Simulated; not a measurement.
Program: an electronic-structure code.

The input (input.yaml):

```yaml
crystal:
  periodic: [false, false, false]
  atoms:
    - { symbol: B, position_ang: [-0.62032, 0.998679, -0.261602] }
    - { symbol: Sb, position_ang: [0.834455, -0.550434, -0.997646] }
    - { symbol: O, position_ang: [2.274793, -0.136519, 0.343039] }
    - { symbol: Te, position_ang: [-1.233038, -0.955078, 1.012036] }
    - { symbol: H, position_ang: [-1.533157, 1.26284, -1.002484] }
    - { symbol: H, position_ang: [-0.188268, 1.787471, 0.539135] }
    - { symbol: H, position_ang: [2.883311, -0.88742, 0.406204] }
    - { symbol: H, position_ang: [-2.325576, -1.576538, -0.094582] }
basis:
  gaussian: { orbitals: def2-SVP }
hamiltonian:
  xc: b3lyp
  dispersion: d4
neb:
  order_check: false
  images: 0
  f_tol: 0.05
  max_iterations: 8
  initial_path: idpp
  spring: 20.0
  final_atoms:
    - { symbol: B, position_ang: [-0.44987001, 0.86973773, -0.23162192] }
    - { symbol: Sb, position_ang: [0.77903673, -0.80976568, -1.1031901] }
    - { symbol: O, position_ang: [2.35800905, -0.65631282, 0.12293149] }
    - { symbol: Te, position_ang: [-1.25007684, -1.04974606, 0.98480655] }
    - { symbol: H, position_ang: [-1.35950281, 1.3164867, -0.8822713] }
    - { symbol: H, position_ang: [0.12206444, 1.54943487, 0.58917751] }
    - { symbol: H, position_ang: [2.32711544, 0.19637446, 0.58323128] }
    - { symbol: H, position_ang: [-2.434576, -1.4732082, -0.11896351] }
```

Launched with:

```bash
$ dft run input.yaml --threads 2 --pin off --max-ram 3072MiB --backend cpu --events-out ev --progress --plain --runs-dir out
```

Q: What happens when this is run?

A: The program refused the input.

```
Error: invalid value for `neb.images`: must be ≥ 1; got 0
```

Cost: the B3LYP-D4/def2-SVP path search behind this (8 atoms in its input) lasted 0.03 s of wall time on 2 threads of Intel Xeon Platinum 8488C (Sapphire Rapids). The host was shared, so the time is rough. The program was a development build.
